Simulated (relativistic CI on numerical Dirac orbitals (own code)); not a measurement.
Method of calculation: Dirac-Coulomb-Breit CI, orbitals from a KLI potential per configuration, model QED (radiative potential, 1s self-energy scaled to tabulated hydrogen-like ionisation energies), unscaled Slater integrals (own radial code, finite nucleus).

Configurations in the expansion (outside the closed core [Kr] 4d10): 4f14.5s2.5p5, 4f14.5s.5p6, 4f14.5s2.5p4.5d, 4f14.5s2.5p4.5f, 4f14.5s.5p5.5d, 4f14.5s2.5p4.5g, 4f14.5s.5p5.5f, 4f14.5s2.5p3.5d.5f, 4f14.5s.5p5.5g, 4f14.5s2.5p4.6s, 4f13.5s2.5p6, 4f14.5p6.5d, 4f14.5s.5p4.5d2, 4f14.5s2.5p4.6p, 4f14.5p6.5f, 4f14.5s2.5p3.5f.6s, 4f14.5p6.6s, 4f14.5s.5p4.5d.6s, 4f14.5s2.5p4.6d, 4f14.5s.5p5.6s, 4f13.5s2.5p5.5d, 4f14.5s2.5p3.5f.5g, 4f14.5p6.5g, 4f14.5s.5p4.5d.5g, 4f14.5p5.5d2, 4f14.5p4.5d3, 4f14.5p4.5d2.5f, 4f14.5p4.5d2.5g, 4f14.5s2.5p3.5d.6s, 4f14.5s2.5p2.5d2.6s, 4f14.5s2.5p2.5d.5f.6s, 4f14.5s.5p3.5d2.6s, 4f14.5s2.5p2.5d.5g.6s, 4f14.5s.5p3.5d.5f.6s, 4f14.5s2.5p3.6s2, 4f14.5s2.5p2.5d.6s2, 4f14.5s2.5p2.5f.6s2, 4f14.5s.5p3.5d.6s2, 4f14.5s2.5p2.5g.6s2, 4f14.5s.5p3.5f.6s2. Double excitations out of closed p, d and f shells are left out; levels of such configurations are missing from the list, as are those of other unlisted configurations, and high levels can miss mixing partners. These lack a partner that the ground configuration has and come out too high: 4f14.5s2.5p4.6s, 4f13.5s2.5p6, 4f14.5s2.5p4.6p, 4f14.5s2.5p4.6d, 4f13.5s2.5p5.5d.

At this charge energies of transitions that change n are usually good to better than 1 %, and those within a shell (Δn = 0) to a few per cent.

Outline of the computed level scheme of Hs XLII. Lowest level of each configuration: 4f14.5s2.5p5 2P°_3/2 at 0.000 eV; 4f14.5s2.5p4.5d 4D_3/2 at 148.660 eV; 4f14.5s.5p6 2S_1/2 at 310.490 eV; 4f14.5s2.5p4.5f 2F°_5/2 at 382.662 eV; 4f14.5s.5p5.5d 4P°_1/2 at 458.798 eV; 4f14.5s2.5p4.6s 4P_5/2 at 467.458 eV.

Some strong electric-dipole decays among the lowest 45 levels: 4f14.5s2.5p4.5d 2S_1/2 → 4f14.5s2.5p5 2P°_3/2 (8.7e+12 s⁻¹); 4f14.5s2.5p4.5d 2D_5/2 → 4f14.5s2.5p5 2P°_3/2 (6.4e+12 s⁻¹); 4f14.5s2.5p4.5d 2P_3/2 → 4f14.5s2.5p5 2P°_3/2 (6.2e+12 s⁻¹); 4f14.5s.5p6 2S_1/2 → 4f14.5s2.5p5 2P°_3/2 (2.7e+12 s⁻¹); 4f14.5s2.5p4.5d 2P_1/2 → 4f14.5s2.5p5 2P°_1/2 (2.7e+12 s⁻¹); 4f14.5s2.5p4.5d 2D_3/2 → 4f14.5s2.5p5 2P°_1/2 (2.0e+12 s⁻¹); 4f14.5s2.5p4.5d 2D_5/2 → 4f14.5s2.5p5 2P°_3/2 (1.8e+12 s⁻¹); 4f14.5s.5p5.5d 4D°_5/2 → 4f14.5s2.5p4.5d 4D_5/2 (1.7e+12 s⁻¹).

LS names give the leading component of a level, which can be under half, so a name can repeat, a term be missing and a line seem to break the LS rules.

Timing: the calculation behind this took 14 s of wall time on one thread of Intel Xeon Platinum 8488C (Sapphire Rapids). The host was shared with other jobs.
